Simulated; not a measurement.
Reactions of `CCB(S)Br`.

Gas-phase electronic energies from the program, PBE0-D4/def2-TZVP geometries. CCSD(T)/CBS adds triple-zeta CCSD(T) − MP2 to the extrapolated MP2 energy (def2 sets, frozen cores). This one scheme is used for every species, atoms too. DFT in def2-TZVPP. No spin–orbit coupling; open shells (•) take unrestricted orbitals. Spin–orbit coupling would lower the free atoms: a little for B, C, S; clearly for Br. Bonds to Br are less sure, by a few kJ/mol each and by 10 to 20 or more in all where they break to atoms, as the def2 sets lack core-valence functions. Scalar relativity is left out up to krypton. Each species was taken in one conformer, which may not be the lowest.

| reaction | MP2/CBS(def2) (kcal/mol) | LDA (SPW92) (kcal/mol) | CCSD(T)/CBS(def2) (kcal/mol) |
| --- | --- | --- | --- |
| `CCB(S)Br` + HCl → `CCB(S)Cl` + HBr | -0.3 | -2.3 | -0.8 |
| `CCB(S)Br` + NH₃ → `CCB(N)S` + HBr | -4.7 | -9.7 | -6.2 |
| `CCB(S)Br` + HCl → `SB(Cl)Br` + `CC` | -17.3 | -16.6 | -16.2 |
| `CCB(S)Br` + H–F → `CCB(F)Br` + H₂S | -11.2 | -14.4 | -13.6 |
| `CCB(S)Br` + H₂ → `CCBS` + HBr | 18.2 | 14.7 | 15.0 |
| `CCB(S)Br` → B• + Br• + 2 C• + 6 H• + S• | 989.2 | 1109.4 | 973.2 |
| `CCB(S)Br` + CH₄ → `CB(S)Br` + `CC` | 0.7 | 0.0 | 0.3 |
| `CCB(S)Br` + H₂S → `CCB(S)S` + HBr | 2.9 | 0.3 | 2.5 |
| `CCB(S)Br` → `CC[B]Br`• + `[SH]`• | 116.3 | 124.7 | 110.9 |
| `CCB(S)Br` + HCl → `CCB(Cl)Br` + H₂S | -1.6 | -1.6 | -1.8 |

Largest T1 diagnostic: 0.014, for B•.

Wall times of runs on species here (2 to 13 atoms): PBE0-D4/def2-TZVPP single point (19 runs), 0.05 to 5.5 s each on 2 to 4 threads; PBE0-D4/def2-TZVP vibrational analysis (19 runs), 0.15 s to 4.3 min each on 2 to 4 threads, plus one NVIDIA H100 GPU for one of the runs. They ran on various AMD EPYC and Arm Neoverse processors (where recorded). Some hosts and some GPUs were shared, so the times are rough. The program was a development build.
